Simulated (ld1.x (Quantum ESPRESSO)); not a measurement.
## Transferability test, RRKJ potential for americium (Am)

americium, norm-conserving RRKJ (Kleinman–Bylander form), made with ld1.x (Quantum ESPRESSO) 7.5 (LDA (PZ), scalar-relativistic). Core [Xe] 4f14 5d10, reference 5f7 6s2 6p6 6d0 7s0.5 7p0 (charge +1.5). Waves: 6s (bound): rc 2.40 bohr; 6p (bound): rc 2.50 bohr; 6d (bound, empty): rc 2.65 bohr; 5f (bound): rc 1.45 bohr. Local part: all-electron potential smoothed inside 2.40 bohr (lloc = -2). Core correction: Bessel-smoothed model core inside 1.12 bohr.

Occupied shells without a wave of their own: 7s. They enter only through the test configuration that unscreens the potential, and ld1.x also counts them in the model core charge.

Energies are relative to the spin-unpolarised reference configuration 5f7 6s2 6p6 6d0 7s0.5 7p0; without spin polarisation the order of configurations can differ from experiment. Spin-polarised rows fill each open shell by Hund’s rule, majority spin first.

ld1.x takes every shell without a wave as core, so the model core holds the 7s electrons as well and exchange and correlation see them twice. This cancels in the reference configuration, but the file is broken for other ones, and its errors say nothing about a proper core correction.

| valence configuration | charge | ΔE all-electron (eV) | error AE − PS (meV) |
| --- | --- | --- | --- |
| 5f7 6s2 6p6 6d0 7s2 7p0 | 0 | -12.012 | +1036 |
| 5f7 6s2 6p6 6d0 7s1 7p0 | +1 | -5.365 | +508 |
| 5f7 6s2 6p6 6d0 7s0 7p0 | +2 | 6.774 | -743 |
| 5f6 6s2 6p6 6d0 7s2 7p0 | +1 | -3.916 | +2160 |
| 5f7 6s2 6p5 6d0 7s2 7p0 | +1 | 15.673 | +1805 |
| 5f6 6s2 6p6 6d0 7s0 7p0 | +3 | 29.708 | -1172 |
| 5f7 6s2 6p6 6d0 7s1.5 7p0 | +0.5 | -9.347 | +841 |
| 5f7 6s2 6p6 6d0 7s0.5 7p0 (spin-polarised) | +1.5 | -6.002 | +483 |
| 5f7 6s2 6p6 6d0 7s2 7p0 (spin-polarised) | 0 | -17.704 | +1431 |

These tests converged, but a pseudo level misses the all-electron one widely, so the file describes the atom poorly there or has found another state: 5f6 6s2 6p6 6d0 7s0 7p0: empty 7s by 2.9 eV.

The potential misses its own reference levels by up to 1.2 eV, so it is not fit for use.

Run time: the calculation behind this took 3.4 s on one thread (processor not recorded).
